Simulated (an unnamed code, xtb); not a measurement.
One start relaxed at several levels (xtb for GFN2-xTB, else the unnamed code in def2-TZVP; the unnamed code runs restricted): C4H7F (intended: SMILES C/C=C(/C)F), flat 2D drawing taken as the geometry.

```xyz
12

C      0.1354    -1.3890     1.2589
C     -0.4220    -0.3229     0.4959
C      0.3689     0.3387    -0.4871
C     -0.1885     1.4049    -1.2503
F      1.7170    -0.0657    -0.7071
H     -0.8273    -1.5047     1.8003
H      1.0980    -1.2733     0.7175
H      0.5697    -2.2197     1.8535
H     -1.4507    -0.0142     0.6637
H      0.7738     1.5206    -1.7914
H     -1.1512     1.2892    -0.7088
H     -0.6229     2.2360    -1.8451
```
Charge 0, spin multiplicity 1.

Bonds are judged by distance (1.2 times the sum of covalent radii, 1.32 for bridging hydrogen, 1.5 where pieces are held stiffly; atoms across a flat four-ring of two O, N, S or halogen bridges, and doubly bridged s-block atoms, are not joined).

| level | first stationary point | lowering from it (kcal/mol) | final structure | point group | C–C bonds (Å) | C–F bonds (Å) | C–H bonds (Å) | lowest mode (cm⁻¹) | rough cost (core-s, shared machine) |
|---|---|---|---|---|---|---|---|---|---|
| GFN2-xTB | minimum | 0.0 | same bonds | Cs | 1.323 to 1.493 | 1.361 | 1.079 to 1.090 | 123 | - |
| PBE0-D3(BJ) | minimum | 0.0 | same bonds | Cs | 1.324 to 1.489 | 1.352 | 1.085 to 1.094 | 138 | 500 |

The run left the plane of its flat start without a push: numerical noise or an electronic solution of lower symmetry broke it.
